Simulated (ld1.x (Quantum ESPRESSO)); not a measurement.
## How hard is this neptunium (Np) TM potential?

- Element: Np (Z = 93)
- Generator: ld1.x (Quantum ESPRESSO) 7.5
- Type: norm-conserving Troullier–Martins (Kleinman–Bylander form)
- Functional: PBEsol
- Relativity: scalar-relativistic
- Frozen core: [Xe] 4f14 5d10
- Valence charge: 15
- Reference configuration: 5f4 6s2 6p6 6d1 7s2 7p0
- Partial waves: 6p (bound): rc 2.60 bohr; 6d (bound): rc 3.10 bohr; 5f (bound): rc 1.85 bohr; 6s (bound): rc 1.45 bohr
- Local potential: the s channel
- Core correction: none

Occupied shells without a wave of their own: 7s. They enter only through the test configuration that unscreens the potential.

The pseudo-atom Hamiltonian at the reference potential is diagonalised in spherical Bessel functions j_l(qr) that vanish at 20 bohr, with q² up to the cutoff. All-electron valence levels (Ry): 6p -1.7649, 7p -0.0817, 6d -0.1680, 5f -0.3153, 6s -3.6759, 7s -0.3187.

Question: How do the lowest levels (Ry) of each channel move with the cutoff, and are there ghosts?

Answer:

```tsv
cutoff (Ry)	p #1	p #2	p #3	d #1	f #1	s #1	s #2	Σ f·Δε (mRy)
8	-1.7530	-0.0818	0.0506	-0.1625	0.0962	-3.0074	-0.2339	3239.6
18	-1.7639	-0.0837	0.0500	-0.1680	0.0961	-3.6024	-0.3113	1823.0
35	-1.7648	-0.0842	0.0498	-0.1680	0.0955	-3.6384	-0.3188	1727.8
55	-1.7649	-0.0842	0.0498	-0.1680	-0.1903	-3.6730	-0.3232	506.5
90	-1.7649	-0.0843	0.0498	-0.1680	-0.3146	-3.6752	-0.3235	4.4
140	-1.7649	-0.0843	0.0498	-0.1680	-0.3152	-3.6758	-0.3236	0.4
400	-1.7649	-0.0843	0.0498	-0.1680	-0.3153	-3.6759	-0.3236	0.0
```

Result: no extra level below or beside the all-electron valence levels (p, d, f, s tested); 10 mRy is reached at 90 Ry and 1 mRy at 110 Ry.

Its largest configuration-test error is -315 meV.

The run behind this needed 4 s on one thread (processor not recorded).
